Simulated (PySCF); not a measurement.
**Static response to an electric field**

Species: C4H4F4O2.
Geometry (GFN2-xTB, Å), atoms numbered from 1 in this order:
```
atom  x, y, z in Å
C1     2.8443    0.4369    0.4747
C2     1.6527   -0.1143    0.3698
O3     0.9704   -0.1314   -0.8360
C4    -0.3224   -0.4948   -0.7868
F5    -0.7055   -0.8343   -2.0314
O6    -1.1083    0.6127   -0.3654
C7    -2.3220    0.3579    0.1132
F8    -2.8933    1.4896    0.4828
F9    -2.2845   -0.4424    1.1971
F10   -3.1375   -0.2492   -0.7486
H11    3.3141    0.9109   -0.3668
H12    3.3720    0.4191    1.4087
H13    1.1414   -0.5970    1.1939
H14   -0.5222   -1.3642   -0.1276
```

Level: B3LYP/def2-SVPD (PySCF), static field, nuclei fixed, core orbitals frozen in the response. The polarisability tensor in these axes (au):

```
x   81.11  5.18  4.33
y    5.18 53.09  1.87
z    4.33  1.87 56.68
```

What are the eigenvalues, a third of the trace, and Δα (Δα² = ½Σ(αi − αj)² over the three pairs)?

Principal values 51.88, 56.16 and 82.84 au; mean 63.63 au = 9.43 Å³ = 10.49 × 10⁻⁴⁰ C²·m²/J; Δα = 29.06 au (46 % of the mean).

What is the dipole moment, and where does it point?

(1.94, -0.91, 1.68) D, 2.72 D in size, pointing from the negative to the positive side. Measured along this direction, the outermost atoms are F10 at the negative end and H12 at the positive end.

Find the Langevin capture rate constant for H3+ (3.023 u) meeting this molecule (160.015 u), k = 2.342 × 10⁻⁹ cm³/s × √(α in Å³ / reduced mass in u).

The reduced mass is 2.97 u, so k = 4.17 × 10⁻⁹ cm³/s. The formula leaves out the permanent dipole, which adds to the capture rate.

Orientational against electronic polarisability at 400 K (dilute gas, rigid molecules)?

In Gaussian units μ²/3kT = 44.74 Å³ against 9.43 Å³, a ratio of 4.75; the Debye molar polarisation (4π/3)N_A(α + μ²/3kT) is 136.6 cm³/mol, leaving out the vibrational part.

Refractivity n − 1 of an ideal gas of it at 273.15 K and 1 atm, from the electronic α?

N = p/kT = 2.6868 × 10¹⁹ cm⁻³, so n − 1 = 2π × N × 9.43 × 10⁻²⁴ cm³ = 1592 × 10⁻⁶ at long wavelengths.

Along which axes do the principal values lie, and how far do the nuclei extend along each?

Largest value along (0.97, 0.18, 0.17), where the nuclei span 6.80 Å; middle along (-0.21, 0.22, 0.95), 3.49 Å; least along (-0.13, 0.96, -0.25), 2.89 Å. The response follows the extents in order.

Rayleigh depolarisation ratio (linearly polarised light, static tensor)?

ρ = 3Δα²/(45ᾱ² + 4Δα²) = 2533.5/(182174 + 3378.1) = 0.0137.

One conformer (not necessarily the lowest) at the GFN2-xTB geometry, without solvent, vibrations or thermal averaging.

The TDDFT B3LYP/def2-SVPD run behind this (14 atoms in its input) took 1.9 min of wall time on one thread of Arm Neoverse N1, with a peak memory of 0.98 GiB. The host was shared with other jobs.
